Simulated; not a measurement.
A search over several starts for the lowest SCF solution of trans-Ni(CN)2(CNMe)2 (C6H6N4Ni) at the given spin, in a small basis.

```yaml
crystal:
  periodic: [false, false, false]
  atoms:
    - {symbol: Ni, position_ang: [-0.003940, 0.000112, -0.003572]}
    - {symbol: C, position_ang: [1.861261, 0.002125, -0.021736]}
    - {symbol: N, position_ang: [3.039785, 0.001342, -0.035993]}
    - {symbol: C, position_ang: [-0.005544, 1.807037, -0.001128]}
    - {symbol: N, position_ang: [-0.006586, 2.982492, 0.001383]}
    - {symbol: C, position_ang: [-0.003973, 4.390769, 0.000502]}
    - {symbol: H, position_ang: [-0.096653, 4.768536, 1.039038]}
    - {symbol: H, position_ang: [-0.858300, 4.773136, -0.593801]}
    - {symbol: H, position_ang: [0.942323, 4.770835, -0.434495]}
    - {symbol: C, position_ang: [-1.869072, -0.002447, 0.011672]}
    - {symbol: N, position_ang: [-3.047674, -0.003329, 0.014765]}
    - {symbol: C, position_ang: [-0.000242, -1.806696, -0.001243]}
    - {symbol: N, position_ang: [0.002641, -2.982148, 0.001167]}
    - {symbol: C, position_ang: [0.010298, -4.390390, 0.007191]}
    - {symbol: H, position_ang: [-0.046324, -4.772032, -1.032517]}
    - {symbol: H, position_ang: [-0.861440, -4.774218, 0.574630]}
    - {symbol: H, position_ang: [0.943430, -4.765135, 0.474118]}
basis:
  gaussian: {orbitals: def2-SVP, initial_orbitals: start.molden}
hamiltonian: {xc: pbe0, dispersion: d4}
output: {orbitals: {seedname: orbitals}}
```

The file start.molden holds the orbitals of an earlier run on this structure, at another level or in another basis.

```sh
$ dft run in.yaml --threads 2 --pin off --events-out ev --progress --plain --max-ram 22528MiB --backend cpu
```

Output, abridged:

```
Functional definition: PBE0
  name "PBE0"
  cite "Adamo & Barone, J. Chem. Phys. 110, 6158 (1999) doi:10.1063/1.478522"
  cite "Perdew, Burke & Ernzerhof, Phys. Rev. Lett. 77, 3865 (1996) doi:10.1103/PhysRevLett.77.3865"
  parent pbe
  parameter a = 0.25
  parameter kappa = 0.804
  parameter beta = 0.06672455060314922
  exchange = (1 - a)*pbe_x(kappa = kappa, mu = beta*pi^2/3) + a*exact_x
  correlation = pbe_c(beta = beta)
2094 factors; integrals over basis functions are off by at most 1.2e-3 eV
mean field evaluation 1: about -53284.8899 eV, gradient 1.0e1 eV
mean field evaluation 2: about -53285.2611 eV, gradient 6.8e-1 eV
mean field evaluation 4: about -53285.9062 eV, gradient 1.7e-2 eV
mean field evaluation 8: about -53276.5682 eV, gradient 6.2e1 eV
mean field evaluation 16: about -53285.9049 eV, gradient 9.0e-1 eV
mean field -53285.90627314 eV, -1958.2209370533 hartree, gradient 6.6e-5 eV, S^2 0.000000; 1 other end points of the search recorded, 0 dependent functions left out
reference -53285.90632221 eV, -1958.2209388566 hartree; 49, 49 occupied and 152, 152 virtual orbitals, 2094 factors
Total energy: -53286.30142980 eV, -1958.2354587928 hartree
```

It took 11 s on 2 threads of AMD EPYC 7R13 on a shared host, peak host memory 0.75 GiB.

The restricted singlet is unstable towards broken spin symmetry in Hartree–Fock (as tested in another run); at PBE0-D4/def2-SVP this wasn't settled.
